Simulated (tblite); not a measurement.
Computed values, GFN2-xTB/tblite, gas phase, harmonic and unscaled. Errors from tens to a few hundred cm⁻¹ against measured bands are possible. Modes of hydrogen on phosphorus and silicon can be 10 to 20 % off. One conformer each. Thermal functions are those of the rigid rotor and harmonic oscillator, without mixing of conformers.

Question: Order these by their heat capacity Cp at 500 K, highest first (J/(mol K)).
A. `CC[C@@](C)(CF)C(F)F`
B. `CC(C)(C)[SiH2]C(=O)C`
C. `C=C(/C=C\Cl)CCO`
D. `P([SiH2]C[SiH3])[SiH3]`
E. `O=C(Cl)C1CCCC1`
F. `CC(C)(C)C(F)(F)CF`
G. `c1cscc1/P=C(\C)[SiH3]`

Answer: B (270.0), G (254.9), F (248.8), A (244.9), D (237.1), C (215.0), E (201.4).

```csv
SMILES,atoms,mass (u),symmetry number,modes under 300 cm⁻¹,ZPE (kJ/mol),S translation (J/(mol K)),S rotation,S vibration,S,Cp
CC(=O)[SiH2]C(C)(C)C,22,130.08,1,10,479.2,180.3,128.4,253.9,562.5,270.0
C/C([SiH3])=P\c1ccsc1,18,171.99,1,8,322.9,183.8,134.6,248.1,566.6,254.9
CC(C)(C)C(F)(F)CF,20,140.08,1,8,425.1,181.2,127.3,209.9,518.5,248.8
CC[C@@](C)(CF)C(F)F,20,140.08,1,9,426.9,181.2,128.6,216.9,526.7,244.9
[SiH3]C[SiH2]P[SiH3],16,137.99,1,7,264.3,181.1,129.2,234.1,544.3,237.1
C=C(/C=C\Cl)CCO,17,132.03,1,6,352.7,180.5,129.7,182.6,492.8,215.0
O=C(Cl)C1CCCC1,17,132.03,1,5,365.6,180.5,127.1,157.8,465.4,201.4
```

Entropies and Cp are for 500 K and 1 bar.

Run times: 4 of the runs behind this (GFN2-xTB harmonic vibrations; inputs of 16 to 20 atoms) took 0.56 to 1.1 s of wall time each, on one thread of various AMD EPYC and Arm Neoverse processors. The hosts were shared with other jobs, which can slow a run.
